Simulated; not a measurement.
A made-up structure of C2H5NSi, singlet:

```
9
angstrom
C -0.6775 0.2025 1.6883
N -0.1558 -0.0106 0.4022
C 0.2769 -0.2253 -0.6542
Si 0.9722 -0.8743 -2.2737
H -0.7873 -0.7484 2.2145
H -0.0050 0.8507 2.2526
H -1.6527 0.6862 1.6114
H 0.5931 0.7605 -0.4263
H 2.0740 0.1648 -2.2077
```

It is relaxed with PBE-D4/def2-SVP and then PBE0-D4/def2-TZVP. Atoms count as bonded within 1.22 times the sum of their covalent radii (H–H: 0.88 Å). The end point is not checked to be a true minimum.

(1) Does its bonding change? (A judgement: the text doesn't fix the answer.)

## Answers

(1) Computed: Yes. Formed: Si4–H8; broken: C3–H8.

Where it ends: The first stage lowers the energy by 4.51 eV in 22 steps. It ends as C₂H₅NSi (CN=C=[SiH2]):
```tsv
atom	x (Å)	y (Å)	z (Å)
C1	-0.6940	0.0835	1.9526
N2	-0.1214	0.0235	0.6717
C3	0.3438	-0.0526	-0.3898
Si4	1.0039	-0.4798	-2.0958
H5	-1.1271	-0.8832	2.2191
H6	0.0725	0.3478	2.6829
H7	-1.4755	0.8450	1.9686
H8	0.3124	0.7448	-2.6613
H9	2.3232	0.1770	-1.7410
```

For scale, one of the runs: PBE0-D4/def2-TZVP relaxation, 160 basis functions, launched by `dft run in.yaml --threads 2 --pin off --events-out ev --progress --plain --max-ram 4352MiB`. The run took about 100 s on 2 CPU threads of an Arm Neoverse V1 (shared host).
